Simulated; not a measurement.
Consider the formal exchange of groups at the Sb–Si bond: `CC[SiH2][SbH2]` + `[SiH3]CS` → `SC[SiH2][SbH2]` + `CC[SiH3]`.

Program: an electronic-structure code. Geometries: PBE0-D4/def2-TZVP. ΔE: electronic, gas phase. CBS: MP2 limit from def2 TZ/QZ plus the TZ coupled-cluster correction, frozen cores. DFT in def2-TZVPP. B3LYP here is the variant with VWN-RPA as its local correlation; programs differ in this. Elements past krypton have def2 core potentials. For Sb outer-core shells are correlated without core-valence functions, which leaves a few kJ/mol of doubt a bond. One conformer a species, not always the lowest.

`CC[SiH2][SbH2]`:

Z-matrix (Å, degrees):
```
C
C 1 1.525
H 1 1.093 2 111.5
H 1 1.093 2 111.5 3 120.2
H 1 1.094 2 111.5 3 -120.0
Si 2 1.881 1 113.8 3 -178.2
H 2 1.095 1 110.5 3 59.8
H 2 1.096 1 110.4 3 -57.3
Sb 6 2.579 2 110.2 1 -60.5
H 6 1.490 2 110.3 1 -178.6
H 6 1.490 2 110.1 1 62.1
H 9 1.708 6 90.9 2 171.2
H 9 1.709 6 91.8 2 79.7
```

`[SiH3]CS`:

```xyz
9

Si   -0.034   -0.810    0.714
C     0.589    0.444   -0.537
S    -0.569    1.828   -0.720
H    -0.151   -0.173    2.049
H     0.892   -1.973    0.798
H    -1.372   -1.294    0.281
H     1.517    0.891   -0.171
H     0.808   -0.009   -1.506
H    -1.679    1.097   -0.909
```

`SC[SiH2][SbH2]`:

```xyz
11

S     1.748   -1.237   -1.604
C     1.066   -0.126   -0.343
Si   -0.813   -0.172   -0.325
Sb   -1.857    1.320    1.500
H     1.095   -2.346   -1.220
H     1.491   -0.341    0.639
H     1.397    0.876   -0.626
H    -1.333    0.256   -1.649
H    -1.251   -1.575   -0.079
H    -0.725    0.740    2.643
H    -0.817    2.606    1.063
```

`CC[SiH3]`:

Z-matrix (Å, degrees):
```
C
C 1 1.526
H 1 1.093 2 111.4
H 1 1.093 2 111.6 3 120.1
H 1 1.093 2 111.4 3 -119.8
Si 2 1.876 1 113.4 3 59.9
H 2 1.095 1 110.5 3 -178.6
H 2 1.095 1 110.5 3 -61.7
H 6 1.489 2 110.4 1 -59.6
H 6 1.489 2 110.4 1 59.7
H 6 1.489 2 111.1 1 -180.0
```

```
             level  ΔE (kcal/mol)  difference from CCSD(T)/CBS
            PBE-D4           -0.8                         -0.4
         r2SCAN-D4           -0.8                         -0.4
           PBE0-D4           -0.6                         -0.2
          B3LYP-D4           -0.6                         -0.2
           ωB97X-V           -0.4                          0.0
               PBE           -1.1                         -0.7
              PBE0           -0.9                         -0.5
             B3LYP           -1.1                         -0.7
    MP2/def2-TZVPP           -0.5                         -0.1
SCS-MP2/def2-TZVPP           -0.6                         -0.2
   CCSD/def2-TZVPP           -0.5                         -0.1
CCSD(T)/def2-TZVPP           -0.5                         -0.1
    MP2/def2-QZVPP           -0.5                         -0.1
SCS-MP2/def2-QZVPP           -0.5                         -0.1
     MP2/CBS(def2)           -0.4                          0.0
    CCSD/CBS(def2)           -0.4                          0.0
       CCSD(T)/CBS           -0.4                            0
```

Largest T1 diagnostic among the species: 0.013.

CCSD(T)/CBS has its own doubt, a few kJ/mol and more with outer-core shells, so smaller differences from it don't rank the levels.

Wall times of runs on species here (9 to 13 atoms): PBE-D4/def2-TZVPP single point (4 runs), 2 to 3.1 s each; B3LYP-D4/def2-TZVPP single point (4 runs), 4 to 6.5 s each; r2SCAN-D4/def2-TZVPP single point (4 runs), 3.3 to 6.5 s each; MP2/def2-QZVPP single point (4 runs), 20 to 27 s each; PBE0-D4/def2-TZVP relaxation (4 runs), 15 to 36 s each; CCSD(T)/def2-TZVPP single point (4 runs), 47 s to 4.2 min each. They ran on 2 to 4 threads of Arm Neoverse V1 or Intel Xeon Platinum 8581C (where recorded). Some hosts were shared, so the times are rough. The program was a development build.
